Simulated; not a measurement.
Al4N4⁺. Charge 1, multiplicity 2. Geometry PBE-D4/def2-SVP; atoms count from 1.

```tsv
atom	x (Å)	y (Å)	z (Å)
Al1	0.312	0.445	2.607
Al2	1.700	-1.885	-0.142
Al3	-0.848	2.454	0.577
Al4	-1.303	-0.221	-2.174
N5	0.818	-0.295	0.872
N6	0.030	-0.173	-0.189
N7	-0.904	0.751	-0.379
N8	0.196	-1.076	-1.173
```

Another isomer (doublet) lies 0.49 eV lower at r2SCAN-D4/def2-TZVP; other spin states weren't run for this one.

Problem. Estimate the Mulliken populations from the PBE0/def2-TZVP orbitals of the program.

Solution. 
```tsv
atom	charge (e)	spin (α − β)
Al1	0.38	-0.01
Al2	0.45	0.42
Al3	0.38	-0.01
Al4	0.46	0.42
N5	-0.38	0.04
N6	0.44	-0.01
N7	-0.38	0.04
N8	-0.34	0.11
```
Mulliken values and Mayer orders depend strongly on the basis.

Problem. Where does the spin sit?

Solution. Summed by element: Al 0.81, N 0.19, of 1 unpaired in all. Largest on single atoms: Al4 0.42, Al2 0.42, N8 0.11.

Problem. And the Mayer bond orders between bonded heavy atoms (over 0.3)?

Solution. Al1–N5 0.77 (1.95 Å); Al2–N5 0.56 (2.08 Å); Al2–N8 0.71 (1.99 Å); Al3–N7 0.77 (1.95 Å); Al4–N7 0.57 (2.08 Å); Al4–N8 0.71 (1.99 Å); N5–N6 1.18 (1.33 Å); N6–N7 1.18 (1.33 Å); N6–N8 1.13 (1.35 Å). Values over 0.3 also appear between atoms too far apart for a bond (Al1–Al3 0.34 at 3.08 Å; Al2–Al4 0.34 at 3.99 Å); they arise where an orbital or an unpaired electron spreads over both atoms.
